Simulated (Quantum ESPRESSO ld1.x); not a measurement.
Results of a calculation; reference values are marked as such.
Ar3+, configuration [Ne] 3s2 3p2 4p1 (not the ground configuration).

Code: ld1.x of Quantum ESPRESSO 7.5. Model: scalar-relativistic Kohn-Sham, LDA (Slater exchange, Perdew-Zunger correlation), spin-polarised, spherical densities, point nucleus; open shells are filled with parallel spins first.

Energy parts (eV):
| part | energy |
|---|---|
| total | -14242.66 |
| kinetic | 14310.90 |
| electron-nucleus | -33226.98 |
| Hartree | 5425.91 |
| exchange-correlation | -752.48 |

Orbitals (lengths in bohr, moments of r in powers of bohr; <r^-3> diverges for s and p1/2; r(90%) holds 90 % of the orbital's charge):
[
 {"orbital": "1s up", "occ.": "1", "eigenvalue (eV)": "-3171.28", "<1/r>": "17.65", "<r>": "0.08594", "r(90%)": "0.153", "<r^-3>": "-"},
 {"orbital": "1s down", "occ.": "1", "eigenvalue (eV)": "-3170.61", "<1/r>": "17.65", "<r>": "0.08593", "r(90%)": "0.153", "<r^-3>": "-"},
 {"orbital": "2s up", "occ.": "1", "eigenvalue (eV)": "-354.260", "<1/r>": "3.550", "<r>": "0.4146", "r(90%)": "0.647", "<r^-3>": "-"},
 {"orbital": "2s down", "occ.": "1", "eigenvalue (eV)": "-353.545", "<1/r>": "3.552", "<r>": "0.4141", "r(90%)": "0.646", "<r^-3>": "-"},
 {"orbital": "2p up", "occ.": "3", "eigenvalue (eV)": "-288.578", "<1/r>": "3.461", "<r>": "0.3758", "r(90%)": "0.623", "<r^-3>": "127.6"},
 {"orbital": "2p down", "occ.": "3", "eigenvalue (eV)": "-287.697", "<1/r>": "3.462", "<r>": "0.3754", "r(90%)": "0.622", "<r^-3>": "127.6"},
 {"orbital": "3s up", "occ.": "1", "eigenvalue (eV)": "-73.7996", "<1/r>": "1.111", "<r>": "1.259", "r(90%)": "1.86", "<r^-3>": "-"},
 {"orbital": "3s down", "occ.": "1", "eigenvalue (eV)": "-70.5762", "<1/r>": "1.106", "<r>": "1.266", "r(90%)": "1.88", "<r^-3>": "-"},
 {"orbital": "3p up", "occ.": "2", "eigenvalue (eV)": "-57.9180", "<1/r>": "1.016", "<r>": "1.344", "r(90%)": "2.03", "<r^-3>": "15.78"},
 {"orbital": "3p down", "occ.": "0", "eigenvalue (eV)": "-54.7965", "<1/r>": "1.008", "<r>": "1.355", "r(90%)": "2.05", "<r^-3>": "15.55"},
 {"orbital": "4p up", "occ.": "1", "eigenvalue (eV)": "-21.2652", "<1/r>": "0.4168", "<r>": "3.266", "r(90%)": "4.68", "<r^-3>": "3.472"},
 {"orbital": "4p down", "occ.": "0", "eigenvalue (eV)": "-19.4742", "<1/r>": "0.4059", "<r>": "3.363", "r(90%)": "4.85", "<r^-3>": "3.319"}
]

The highest occupied level is 4p up at -21.265 eV. The configuration is held as typed, so some empty levels lie below it. The density falls to 0.001 e/bohr^3 at r = 4.23 bohr.

Time and hardware: the calculation behind this took 0.74 s of wall time on one thread of Intel Xeon at 2.6 GHz. The host was shared, so the time is rough.
